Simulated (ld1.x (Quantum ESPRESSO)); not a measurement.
**Fm (Z = 100) TM: all-electron and pseudo phase curves**

```
Element                 : fermium
Generator               : ld1.x (Quantum ESPRESSO) 7.5
Type                    : norm-conserving Troullier–Martins (Kleinman–Bylander form)
Functional              : LDA (PZ)
Relativity              : fully relativistic
Frozen core             : [Xe] 4f14 5d10 6s2
Valence charge          : 20
Reference configuration : 5f12 6p6 6d0 7s2 7p0
Partial waves           : 7s (bound): rc 2.25 bohr; 6d (bound, empty): rc 2.90 bohr; 5f (bound): rc 1.50 bohr; 6p (bound): rc 2.35 bohr
Local potential         : the p channel
Core correction         : Bessel-smoothed model core inside 1.30 bohr
```

Open shells are filled in proportion to 2j + 1 (rel_dist='average').

The phase is arctan(r·u′/u) with u = r·R(r), unwrapped; energies in Ry, scanned from -4 to 5 Ry. A pole is an energy at which the radial function vanishes at the test radius. The pseudo phase is shifted by a multiple of π to meet the all-electron one at the reference energy, and phase errors are pseudo minus all-electron; the curves can meet again beyond the range given. Levels narrower than the energy grid can be missing from the lists of poles.

Question: For each channel, where are the poles, and over which energies does the pseudopotential scatter like the atom?

Answer:

| channel | radius (bohr) | reference energy (Ry) | poles, all-electron | poles, pseudo | unbroken range about the reference energy with phases within 0.05 rad | phase error 1 Ry above the reference energy (rad) |
| --- | --- | --- | --- | --- | --- | --- |
| s | 3.16 | -0.31 | 1.48 | -0.92, 1.68 | -0.7 to 2.9 | +0.022 |
| p1/2 | 3.16 | -2.69 | -2.66, 2.45 | -1.82, 2.58 | not even at the reference energy | -3.000 |
| p3/2 | 3.16 | -1.61 | -1.48, 3.44 | -1.82, 2.58 | not even at the reference energy | -0.069 |
| d3/2 | 3.16 | -0.07 | 0.65 | 0.65 | below 2.1 | -0.004 |
| d5/2 | 3.16 | -0.04 | 0.80 | 0.79 | below 2.1 | -0.004 |
| f5/2 | 3.16 | -0.45 | -0.42, 3.40 | -0.42, 3.43 | the whole range | -0.004 |
| f7/2 | 3.16 | -0.30 | -0.27, 3.46 | -0.27, 3.48 | the whole range | -0.005 |

A Bessel basis up to 400 Ry misses an occupied level by 0.62 Ry, so cutoffs and ghosts were not judged. The potential misses its own reference levels by up to 10.7 eV, so it is not fit for use.

Phases in the f5/2 channel:

```tsv
E (Ry)	all-electron	pseudo
-4.00	1.423	1.423
-3.76	1.419	1.419
-3.52	1.415	1.415
-3.28	1.410	1.410
-3.04	1.405	1.405
-2.80	1.399	1.399
-2.56	1.393	1.393
-2.32	1.386	1.386
-2.08	1.378	1.378
-1.84	1.368	1.368
-1.60	1.357	1.357
-1.36	1.344	1.344
-1.12	1.326	1.326
-0.88	1.300	1.300
-0.64	1.239	1.238
-0.40	-1.651	-1.651
-0.16	-1.830	-1.831
0.08	-1.883	-1.885
0.32	-1.938	-1.940
0.56	-2.009	-2.013
0.80	-2.118	-2.124
1.04	-2.306	-2.319
1.28	-2.676	-2.704
1.52	-3.336	-3.376
1.76	-3.945	-3.968
2.00	-4.265	-4.276
2.24	-4.432	-4.437
2.48	-4.531	-4.533
2.72	-4.598	-4.598
2.96	-4.646	-4.645
3.20	-4.685	-4.683
3.44	-4.718	-4.714
3.68	-4.747	-4.742
3.92	-4.776	-4.768
4.16	-4.806	-4.795
4.40	-4.838	-4.822
4.64	-4.877	-4.854
4.88	-4.927	-4.891
```

Run time: the calculation behind this needed 3.7 s of wall time on one thread (processor not recorded).
